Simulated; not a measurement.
The multiplicity was assumed; other spin states weren't computed.

All values below come from B3LYP-D3(BJ)/def2-SVP. No frequencies were computed at this level.

Input:
```yaml
crystal:
  periodic: [false, false, false]
  atoms:
    - { symbol: B, position_ang: [0.744066, 0.740018, 0.735164] }
    - { symbol: B, position_ang: [0.73539, -0.74176, -0.742065] }
    - { symbol: B, position_ang: [-0.742315, 0.739504, -0.73741] }
    - { symbol: B, position_ang: [-0.737182, -0.737723, 0.744351] }
    - { symbol: O, position_ang: [1.660564, -0.002005, -0.007741] }
    - { symbol: O, position_ang: [0.001948, 1.660553, -0.002514] }
    - { symbol: O, position_ang: [0.007779, 0.002513, 1.660575] }
    - { symbol: O, position_ang: [-1.660583, 0.001984, 0.007728] }
    - { symbol: O, position_ang: [-0.00202, -1.660607, 0.002567] }
    - { symbol: O, position_ang: [-0.007748, -0.002576, -1.660554] }
basis:
  gaussian: { orbitals: def2-svp }
hamiltonian:
  xc: b3lyp
  dispersion: d3bj
relax:
  max_steps: 150
```

Output:

```
Functional definition: B3LYP
1508 factors; integrals over basis functions are off by at most 2.4e-4 eV
mean field evaluation 1: about -14969.3981 eV, gradient 9.6e1 eV
mean field evaluation 2: about -14953.6982 eV, gradient 1.3e2 eV
mean field evaluation 4: about -14984.7744 eV, gradient 2.3e0 eV
mean field evaluation 8: about -14984.9107 eV, gradient 4.5e-2 eV
mean field evaluation 16: about -14984.9107 eV, gradient 3.6e-6 eV
mean field -14984.91071635 eV, -550.6853116888 hartree, gradient 3.6e-6 eV, S^2 0.000000; 0 other end points of the search recorded, 0 dependent functions left out
reference -14984.91094554 eV, -550.6853201110 hartree; 34, 34 occupied and 106, 106 virtual orbitals, 1508 factors
relax step   1: F+E_penalty+E_count = -14985.43789856 eV  Δ(F+E_penalty+E_count) = +0.000e0 eV  max|allowed force component| = 1.193e0 eV/Å  Δτ_max = 0.0000 Å  (27 SCF iters, accepted)
these checks for a lower state are left out or cut short: starts, cluster_reference, orbital_swaps, neighbouring_geometries, increment
1508 factors; integrals over basis functions are off by at most 2.5e-4 eV
mean field -14985.01187664 eV, -550.6890292608 hartree, gradient 1.5e-5 eV, S^2 0.000000; 0 other end points of the search recorded, 0 dependent functions left out
reference -14985.01210738 eV, -550.6890377403 hartree; 34, 34 occupied and 106, 106 virtual orbitals, 1508 factors
relax step   2: F+E_penalty+E_count = -14985.53786854 eV  Δ(F+E_penalty+E_count) = -9.997e-2 eV  max|allowed force component| = 4.686e-1 eV/Å  Δτ_max = 0.0153 Å  (28 SCF iters, accepted)
these checks for a lower state are left out or cut short: starts, cluster_reference, orbital_swaps, neighbouring_geometries, increment
1508 factors; integrals over basis functions are off by at most 2.5e-4 eV
mean field -14985.03076238 eV, -550.6897232990 hartree, gradient 1.5e-5 eV, S^2 0.000000; 0 other end points of the search recorded, 0 dependent functions left out
reference -14985.03099387 eV, -550.6897318060 hartree; 34, 34 occupied and 106, 106 virtual orbitals, 1508 factors
relax step   3: F+E_penalty+E_count = -14985.55589334 eV  Δ(F+E_penalty+E_count) = -1.802e-2 eV  max|allowed force component| = 1.617e-2 eV/Å  Δτ_max = 0.0101 Å  (28 SCF iters, accepted)
these checks for a lower state are left out or cut short: starts, cluster_reference, orbital_swaps, neighbouring_geometries, increment
1508 factors; integrals over basis functions are off by at most 2.5e-4 eV
mean field evaluation 32: about -14985.0307 eV, gradient 1.2e-1 eV
mean field -14985.03076412 eV, -550.6897233627 hartree, gradient 2.4e-5 eV, S^2 0.000000; 0 other end points of the search recorded, 0 dependent functions left out
reference -14985.03099561 eV, -550.6897318698 hartree; 34, 34 occupied and 106, 106 virtual orbitals, 1508 factors
relax step   4: F+E_penalty+E_count = -14985.55592841 eV  Δ(F+E_penalty+E_count) = -3.507e-5 eV  max|allowed force component| = 3.160e-3 eV/Å  Δτ_max = 0.0008 Å  (22 SCF iters, accepted)
1508 factors; integrals over basis functions are off by at most 2.5e-4 eV
mean field -14985.03076412 eV, -550.6897233627 hartree, gradient 2.4e-5 eV, S^2 0.000000; 1 other end points of the search recorded, 0 dependent functions left out
reference -14985.03099561 eV, -550.6897318698 hartree; 34, 34 occupied and 106, 106 virtual orbitals, 1508 factors
Total energy: -14985.55615990 eV, -550.7090313016 hartree
Atom 0 at     0.733809     0.729779     0.725027 Å, force     0.003118     0.003094     0.003083 eV/Å
Atom 1 at     0.725255    -0.731548    -0.731818 Å, force     0.003090    -0.003160    -0.003064 eV/Å
Atom 2 at    -0.732090     0.729298    -0.727245 Å, force    -0.003050     0.003114    -0.003137 eV/Å
Atom 3 at    -0.727014    -0.727569     0.734077 Å, force    -0.003152    -0.003038     0.003112 eV/Å
Atom 4 at     1.685917    -0.002035    -0.007857 Å, force     0.001550     0.000014    -0.000010 eV/Å
Atom 5 at     0.002003     1.685933    -0.002579 Å, force    -0.000015     0.001545     0.000000 eV/Å
Atom 6 at     0.007860     0.002570     1.685936 Å, force     0.000027    -0.000004     0.001550 eV/Å
Atom 7 at    -1.685937     0.002015     0.007878 Å, force    -0.001547    -0.000040     0.000043 eV/Å
Atom 8 at    -0.002023    -1.685953     0.002598 Å, force     0.000029    -0.001560    -0.000025 eV/Å
Atom 9 at    -0.007881    -0.002589    -1.685916 Å, force    -0.000050     0.000033    -0.001552 eV/Å
Dipole moment:    -0.000000    -0.000000     0.000000 e Å
```

Cost: around 29 core-seconds (rough).
